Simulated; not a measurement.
All-electron atom: Rh+ in [Kr] 4d7.5 5p0.5 (fractional occupations, a model configuration). Method: Dirac Kohn-Sham, AM05, spin-unpolarised, spherical densities, point nucleus; open shells fill j = l - 1/2 first; computed with a radial shooting solver on a logarithmic mesh with Libxc functionals.

Normalised radial functions P(r) = r R(r) (large component), r in bohr:

r           4s1/2    4p1/2    4d5/2
0.00202    0.0771   0.0039   0.0000
0.002716   0.0986   0.0059   0.0000
0.003652   0.1246   0.0093   0.0000
0.00491    0.1548   0.0146   0.0001
0.006601   0.1879   0.0233   0.0002
0.008874   0.2206   0.0372   0.0005
0.01193    0.2466   0.0589   0.0011
0.01604    0.2554   0.0920   0.0024
0.02157    0.2326   0.1400   0.0054
0.029      0.1614   0.2048   0.0118
0.03899    0.0305   0.2822   0.0248
0.05241   -0.1510   0.3551   0.0498
0.07047   -0.3346   0.3875   0.0944
0.09474   -0.4237   0.3254   0.1658
0.1274    -0.3054   0.1225   0.2636
0.1713     0.0523  -0.2038   0.3671
0.2303     0.4846  -0.5147   0.4244
0.3096     0.6447  -0.5746   0.3623
0.4162     0.2692  -0.2211   0.1302
0.5596    -0.4881   0.4278  -0.2413
0.7523    -1.0882   0.9798  -0.6206
1.011     -1.1163   1.0872  -0.8406
1.36      -0.7056   0.7812  -0.8256
1.828     -0.2839   0.3801  -0.6389
2.458     -0.0694   0.1218  -0.3987
3.305     -0.0092   0.0236  -0.1964
4.443     -0.0006   0.0024  -0.0717
5.974     0.0000   0.0001  -0.0175
8.032     0.0000   0.0000  -0.0024
10.8      0.0000   0.0000  -0.0002

4s1/2: eigenvalue -92.555 eV, 3 radial nodes at r = 0.0412, 0.165, 0.466 bohr, <r> = 0.979 bohr, 90 % of the charge inside 1.43 bohr. 4p1/2: eigenvalue -63.237 eV, 2 radial nodes at r = 0.144, 0.464 bohr, <r> = 1.06 bohr, 90 % of the charge inside 1.57 bohr. 4d5/2: eigenvalue -15.522 eV, 1 radial node at r = 0.466 bohr, <r> = 1.51 bohr, 90 % of the charge inside 2.42 bohr.

Time and hardware: the run behind this needed 0.14 s (wall time) on one thread (processor not recorded).
